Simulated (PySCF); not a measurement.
# Vibration and rotation of AtC⁻

UHF-CCSD(T) constants of AtC⁻, ³Σ⁻ (triplet), unpaired electrons π ↑↑ (At def2-SVPD with ECP60, C def2-SVPD; scalar-relativistic core potentials (PySCF 2.14); masses 209.9871 and 12.0000 u):

```
ωe   : 323.1 cm⁻¹
ωexe : 2.72 cm⁻¹
Be   : 0.24519 cm⁻¹
αe   : 0.00268 cm⁻¹
```

Q: What force constant and bond length do these constants imply?

A: Reduced mass μred = 11.351 u; k = 5.8918×10⁻⁷·μred·ωe² (u, cm⁻¹, mdyn/Å) = 0.698 mdyn/Å; Re = √(16.8576/(μred·Be)) (u, cm⁻¹, Å) = 2.461 Å.

Q: Estimate the centrifugal constant D from the Kratzer relation and find the Dunham coefficient a1.

A: D = 4Be³/ωe² = 5.65e-07 cm⁻¹; a1 = −1 − αeωe/(6Be²) = -3.40.

Correlated steps freeze 5 core orbitals. Spin–orbit coupling is left out, which matters for elements this heavy, above all for dissociation energies. The state was picked by a PBE0 search and need not be the measured ground state.
